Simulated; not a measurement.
V(OEt)2(OMe)2 (C₆H₁₆O₄V), relaxed as a doublet with UKS PBE-D4/def2-SVP, starting from the GFN2-xTB geometry. Force threshold 0.03 eV/Å.

Another isomer (doublet) lies 0.03 eV lower at PBE0-D4/def2-TZVP; other spin states weren't run for this one.

Start:

```xyz
27

C    -1.581   -2.067    0.521
C    -2.177   -1.440    1.782
C     2.497    0.489   -1.777
C     2.242   -0.831   -2.511
C     0.586    1.288    2.638
C    -1.475    1.780   -1.098
O    -0.605   -1.248    0.014
O     1.570    0.660   -0.787
O     0.829    0.228    1.781
O    -0.858    1.416    0.087
V     0.331    0.074    0.098
H    -2.368   -2.214   -0.242
H    -1.145   -3.054    0.757
H    -2.962   -2.070    2.194
H    -1.383   -1.309    2.517
H    -2.582   -0.459    1.531
H     2.438    1.333   -2.488
H     3.508    0.485   -1.334
H     2.976   -0.986   -3.299
H     2.300   -1.651   -1.793
H     1.241   -0.812   -2.947
H    -0.366    1.776    2.383
H     1.397    2.029    2.564
H     0.542    0.918    3.673
H    -0.738    2.160   -1.826
H    -2.201    2.578   -0.893
H    -2.013    0.926   -1.547
```

| step | energy (eV) | largest force component (eV/Å) | SCF passes |
| --- | --- | --- | --- |
| 1 | -40324.7766 | 4.667 | 37 |
| 2 | -40325.6253 | 2.483 | 29 |
| 3 | -40325.8813 | 0.624 | 34 |
| 4 | -40325.8951 | 0.311 | 27 |
| 5 | -40325.9353 | 0.203 | 27 |
| 6 | -40325.9536 | 0.201 | 28 |
| 7 | -40325.9715 | 0.171 | 29 |
| 8 | -40325.9789 | 0.143 | 27 |
| 9 | -40325.9862 | 0.169 | 27 |
| 10 | -40325.9902 | 0.177 | 27 |
| 11 | -40325.9931 | 0.217 | 28 |
| 12 | -40325.9984 | 0.162 | 25 |
| 13 (rejected) | -40325.9923 | 0.554 | 28 |
| 14 | -40326.0022 | 0.034 | 27 |
| 15 | -40326.0059 | 0.086 | 25 |
| 16 | -40326.0083 | 0.203 | 26 |
| 17 | -40326.0122 | 0.154 | 25 |
| 18 | -40326.0166 | 0.096 | 27 |
| 19 | -40326.0184 | 0.244 | 27 |
| 20 | -40326.0227 | 0.082 | 26 |
| 21 | -40326.0246 | 0.053 | 25 |
| 22 | -40326.0260 | 0.130 | 26 |
| 23 | -40326.0273 | 0.050 | 18 |
| 24 | -40326.0279 | 0.013 | 27 |
| 25 | -40326.0285 | 0.024 | 27 |
| 26 | -40326.0286 | 0.034 | 26 |
| 27 | -40326.0289 | 0.017 | 20 |

Force components are those of the run's own axes.

End:

```xyz
27

C    -1.3421   -2.2275    0.3762
C    -2.0532   -1.6653    1.6044
C     2.4450    0.1683   -1.3447
C     2.1119   -0.7859   -2.4854
C     0.9865    1.5705    2.5669
C    -1.9213    1.9569   -1.1285
O    -0.5421   -1.2744   -0.3003
O     1.3094    0.9182   -0.9358
O     0.7331    0.4075    1.8128
O    -1.3577    1.4680    0.0676
V     0.0305    0.3489    0.1720
H    -2.0883   -2.6251   -0.3515
H    -0.6947   -3.0881    0.6683
H    -2.6799   -2.4445    2.0843
H    -1.3181   -1.3001    2.3506
H    -2.7081   -0.8148    1.3239
H     3.2312    0.8943   -1.6565
H     2.8617   -0.3957   -0.4746
H     3.0115   -1.3540   -2.7991
H     1.3304   -1.5056   -2.1678
H     1.7312   -0.2251   -3.3633
H     0.1718    2.3234    2.4531
H     1.9460    2.0474    2.2591
H     1.0656    1.3053    3.6451
H    -1.1413    2.1899   -1.8905
H    -2.4894    2.8902   -0.9166
H    -2.6297    1.2177   -1.5698
```

By distances, no bond broke or formed. The bond that changes most is O7–V11, from 1.62 to 1.78 Å (atoms count from 1).

The force fell under the threshold at step 24, but the optimiser went on. No frequencies were taken in this run, so the end may be a saddle point.

Hardware: 2 threads of AMD EPYC 7R13 on a shared host and a share (18 GiB) of an NVIDIA H100 80GB HBM3. Wall time 66 s, peak host memory 0.96 GiB.
